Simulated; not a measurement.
Values are calculated unless marked as measured or tabulated.
Task: Neutral roentgenium, [Rn] 5f14 6d10 7s1. Level of theory: non-relativistic Kohn-Sham, exchange-only PBE, spin-polarised, spherical densities, point nucleus (a radial shooting solver on a logarithmic mesh with Libxc functionals). Every spin shell is full or empty, so the densities are truly spherical. Functionals are evaluated on that one density, not self-consistently. Rank these orbital-free kinetic functionals by their error against the exact value of the orbitals, and give that value: Thomas-Fermi, von Weizsacker, TF + vW, TF + vW/9, TF + vW/5, LC94, Perdew 92, Thakkar, LKT, PG1, DePristo-Kress, Ernzerhof.

Result: Exact: 40074.2 hartree. From best to worst, with 100 (|E| - |E exact|)/|E exact| (equal figures are ties): LC94 +0.04, DePristo-Kress -0.20, Ernzerhof -0.45, Perdew 92 -0.61, TF + vW/9 -0.62, Thakkar -0.86, TF + vW/5 +2.20, Thomas-Fermi -4.14, PG1 +10.94, LKT +14.08, TF + vW +27.55, von Weizsacker -68.31.

Time and hardware: the calculation behind this took 0.57 s of wall time on one thread (processor not recorded).
